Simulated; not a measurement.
Consider the ligand exchange at a B–C bond: `BCB(C)C` + `N[SiH3]` → `CB(C)N[SiH3]` + `BC`.

Gas-phase electronic energies from the program, PBE0-D4/def2-TZVP geometries. CCSD(T)/CBS adds triple-zeta CCSD(T) − MP2 to the extrapolated MP2 energy (def2 sets, frozen cores). This one scheme is used for every species. Functionals use def2-TZVPP. One conformer a species, not always the lowest.

`BCB(C)C`:

Z-matrix (Å, degrees):
```
C
B 1 1.585
B 1 1.542 2 105.8
H 1 1.092 2 110.9 3 123.3
H 1 1.097 2 105.2 3 -115.4
C 2 1.565 1 120.5 3 71.9
C 2 1.566 1 119.2 3 -107.7
H 3 1.199 1 120.5 2 -77.9
H 3 1.199 1 121.2 2 98.8
H 6 1.092 2 115.4 1 14.1
H 6 1.094 2 112.1 1 140.2
H 6 1.100 2 107.1 1 -105.0
H 7 1.100 2 106.7 1 -81.0
H 7 1.094 2 113.3 1 34.8
H 7 1.093 2 114.5 1 161.4
```

`N[SiH3]`:

Z-matrix (Å, degrees):
```
Si
N 1 1.720
H 1 1.486 2 107.9
H 1 1.494 2 116.0 3 -120.3
H 1 1.486 2 107.9 3 119.4
H 2 1.007 1 119.6 3 -168.6
H 2 1.007 1 119.6 3 49.2
```

`CB(C)N[SiH3]`:

Cartesian coordinates in Å:
```
C 0.438 0.993 -1.839
B 0.230 0.311 -0.434
C 1.294 0.521 0.711
N -0.915 -0.486 -0.197
Si -1.334 -1.333 1.263
H 0.664 2.059 -1.732
H -0.413 0.895 -2.518
H 1.311 0.557 -2.338
H 2.313 0.408 0.330
H 1.189 -0.138 1.578
H 1.228 1.551 1.081
H -1.573 -0.569 -0.959
H -2.636 -2.007 1.018
H -0.318 -2.357 1.619
H -1.477 -0.406 2.416
```

`BC`:

```xyz
7

B    -0.542   -0.530    0.446
C     0.375    0.382   -0.406
H    -1.553   -0.106    0.931
H    -0.228   -1.660    0.694
H    -0.127    1.215   -0.900
H     1.047    0.839    0.343
H     1.027   -0.141   -1.108
```

Q: Is it downhill or uphill in electronic energy at CCSD(T)/CBS, and by how much? (Best estimate.)

A: the program gave: Downhill: ΔE = -109.0 kJ/mol.

Q: What do these levels give: r2SCAN-D4, CCSD(T)/def2-TZVPP, HF/def2-QZVPP, MP2/def2-QZVPP, HF/CBS(def2), MP2/CBS(def2)? (An estimate is asked.)

A: the program gave: r2SCAN-D4 -107.1, CCSD(T)/def2-TZVPP -111.0, HF/def2-QZVPP -115.1, MP2/def2-QZVPP -108.8, HF/CBS(def2) -115.1, MP2/CBS(def2) -108.1 kJ/mol.

Largest T1 diagnostic among the species: 0.011.

In def2-TZVPP, CCSD(T) changes the Hartree–Fock value by +4.6 kJ/mol (the triples alone add +0.3 kJ/mol) and MP2 changes it by +5.4 kJ/mol.

Wall times of runs on species here (7 to 15 atoms): PBE0-D4/def2-TZVPP single point (4 runs), 0.6 to 3.9 s each on 2 to 4 threads; r2SCAN-D4/def2-TZVPP single point (4 runs), 1.2 to 5.5 s each on 2 to 4 threads; CCSD(T)/def2-QZVPP single point (2 runs), 6.5 to 49 s each on 2 to 4 threads, plus one NVIDIA H100 GPU for one of the runs; MP2/def2-QZVPP single point (2 runs), 35 to 42 s each on 4 threads; PBE0-D4/def2-TZVP relaxation (4 runs), 4 s to 1.7 min each on 2 to 4 threads; CCSD(T)/def2-TZVPP single point (4 runs), 3.6 s to 15 min each on 2 to 4 threads. They ran on Arm Neoverse V1 or Arm Neoverse V2 (where recorded). Some hosts and some GPUs were shared, so the times are rough. The program was a development build.
